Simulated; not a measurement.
The numbers below are computed, except where a source is named.
Pa23+, 68 electrons, occupied as [Xe] 4f14. Code: a radial shooting solver on a logarithmic mesh with Libxc functionals. Model: non-relativistic Kohn-Sham, LB94 model potential, spin-polarised, spherical densities, point nucleus; relativity is left out, which matters for an element this heavy.

Unscreened Slater integrals over Kohn-Sham orbitals (hartree). They are taken over the spin-up orbitals. Empty in this configuration: 5d.

| integral | value |
|---|---|
| F0(5p,5p) | 1.2160 |
| F2(5p,5p) | 0.65794 |
| F0(5p,5s) | 1.2316 |
| G1(5p,5s) | 0.85552 |
| F0(5p,4f) | 1.4993 |
| F2(5p,4f) | 0.46835 |
| G2(5p,4f) | 0.13590 |
| G4(5p,4f) | 0.12889 |
| F0(5p,4d) | 1.4895 |
| F2(5p,4d) | 0.48505 |
| G1(5p,4d) | 0.13423 |
| G3(5p,4d) | 0.13643 |
| F0(5p,5d) | 1.1824 |
| F2(5p,5d) | 0.63230 |
| G1(5p,5d) | 0.80269 |
| G3(5p,5d) | 0.51357 |
| F0(5s,5s) | 1.2480 |
| F0(5s,4f) | 1.5295 |
| G3(5s,4f) | 0.13946 |
| F0(5s,4d) | 1.5191 |
| G2(5s,4d) | 0.14475 |
| F0(5s,5d) | 1.1964 |
| G2(5s,5d) | 0.62588 |
| F0(4f,4f) | 2.5992 |
| F2(4f,4f) | 1.3498 |
| F4(4f,4f) | 0.87375 |
| F6(4f,4f) | 0.63690 |
| F0(4f,4d) | 2.5110 |
| F2(4f,4d) | 1.2498 |
| F4(4f,4d) | 0.80929 |
| G1(4f,4d) | 1.3436 |
| G3(4f,4d) | 0.90154 |
| G5(4f,4d) | 0.65458 |
| F0(4f,5d) | 1.4400 |
| F2(4f,5d) | 0.42768 |
| F4(4f,5d) | 0.21590 |
| G1(4f,5d) | 0.12325 |
| G3(4f,5d) | 0.13216 |
| G5(4f,5d) | 0.11171 |
| F0(4d,4d) | 2.4661 |
| F2(4d,4d) | 1.2642 |
| F4(4d,4d) | 0.85507 |
| F0(4d,5d) | 1.4305 |
| F2(4d,5d) | 0.44175 |
| F4(4d,5d) | 0.22236 |
| G0(4d,5d) | 0.10675 |
| G2(4d,5d) | 0.13416 |
| G4(4d,5d) | 0.11518 |
| F0(5d,5d) | 1.1524 |
| F2(5d,5d) | 0.61436 |
| F4(5d,5d) | 0.42526 |

Cost: the run behind this took 0.23 s on one thread (processor not recorded).
